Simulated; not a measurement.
Results of a calculation; reference values are marked as such.
Effect of the nuclear size on neutral roentgenium, [Rn] 5f14 6d10 7s1. Level of theory: Dirac Kohn-Sham, PBE, spin-unpolarised, spherical densities, finite nucleus; Fermi nuclear charge, rms radius 6.05 fm (a radial shooting solver on a logarithmic mesh with Libxc functionals). The rms radius is varied about that value; shifts are against it.

| rms radius (fm) | total energy shift (eV) | density at nucleus (e/bohr^3) | 1s1/2 shift (meV) | 2s1/2 shift (meV) | 6s1/2 shift (meV) | 6p1/2 shift (meV) | 7s1/2 shift (meV) | 6d5/2 shift (meV) | 7p1/2 (empty) shift (meV) |
|---|---|---|---|---|---|---|---|---|---|
| 5.1625 | -674 | 3.694e+07 | -241000 | -50800 | -252 | -36.0 | -26.6 | 4.74 | -1.07 |
| 5.5378 | -391 | 3.467e+07 | -140000 | -29500 | -146 | -20.9 | -15.4 | 2.75 | -0.620 |
| 6.0522 | 0 | 3.199e+07 | 0.000 | 0.000 | 0.000 | 0.000 | 0.000 | 0.000 | 0.000 |
| 6.258 | 157 | 3.103e+07 | 56300 | 11800 | 58.7 | 8.44 | 6.20 | -1.11 | 0.251 |
| 6.7845 | 562 | 2.884e+07 | 201000 | 42300 | 209 | 30.2 | 22.1 | -3.96 | 0.899 |

Slopes of the eigenvalues against <r^2> in GHz/fm^2, as finite differences over the two radii next to the reference (eigenvalue slopes, not the field-shift constants of lines): 1s1/2 5580000, 2s1/2 1180000, 6s1/2 5830, 6p1/2 835, 7s1/2 616, 6d5/2 -110, 7p1/2 (empty) 24.8.

Cost: 5 timed runs behind this took 0.24 to 0.28 s of wall time each (median 0.26 s), on one thread (processor not recorded).
